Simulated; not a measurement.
Reactions of C$_{2}$H$_{6}$FNS (`CC(N)(F)S`).

Calculated with an electronic-structure code (gas phase, PBE0-D4/def2-TZVP geometries, no zero-point term in ΔE). CBS: MP2 limit from def2 TZ/QZ plus the TZ coupled-cluster correction, frozen cores. This one scheme is used for every species, atoms too. For atomizations the MP2-based limit and the directly extrapolated one differ by several kJ/mol either way, and by 10 to 25 for some Ge, Se and Sn compounds, so smaller differences from it don't rank the levels. Functionals use def2-TZVPP. No spin–orbit coupling; open shells (•) take unrestricted orbitals. Spin–orbit coupling would lower the free atoms: a little for C, F, S. One conformer a species, not always the lowest.

```csv
reaction,CCSD/CBS(def2) (eV),PBE-D4 (eV),CCSD(T)/CBS(def2) (eV)
`CC(N)(F)S` + H₂S → `CC(N)(S)S` + H–F,0.10,0.18,0.05
`CC(N)(F)S` + H–F → `CC(N)(F)F` + H₂S,-0.16,-0.16,-0.11
`CC(N)(F)S` + H₂S → `CC(F)(S)S` + NH₃,0.26,0.23,0.23
`CC(N)(F)S` + `C=N` → `C=NC(C)(N)F` + H₂S,-0.19,-0.14,-0.18
`CC(N)(F)S` → `CSC(N)F`,0.22,0.15,0.22
`CC(N)(F)S` + SiH₄ → `CC(N)([SiH3])S` + H–F,-0.31,-0.25,-0.35
`CC(N)(F)S` → `[CH2]` (triplet) + `NC(F)S`,4.72,4.84,4.85
`CC(N)(F)S` → 2 C• + F• + 6 H• + N• + S•,40.77,42.68,41.48
`CC(N)(F)S` + `BN[SiH2][SiH3]` → `BN(C)[SiH2][SiH3]` + `NC(F)S`,0.63,0.54,0.63
`CC(N)(F)S` + NH₃ → `NC(N)(F)S` + CH₄,0.12,0.03,0.12
```

Largest T1 diagnostic: 0.013, for `BN[SiH2][SiH3]`.

Wall times of runs on species here (2 to 15 atoms): PBE-D4/def2-TZVPP single point (18 runs), 0.2 to 3.7 s each; PBE0-D4/def2-TZVPP single point (18 runs), 0.15 to 4.6 s each; PBE0-D4/def2-TZVP relaxation (18 runs), 0.6 to 66 s each; CCSD(T)/def2-TZVPP single point (18 runs), 0.25 s to 18 min each. They ran on 2 to 4 threads of various AMD EPYC, Arm Neoverse and Intel Xeon processors (where recorded). Some hosts were shared, and the program was a development build.
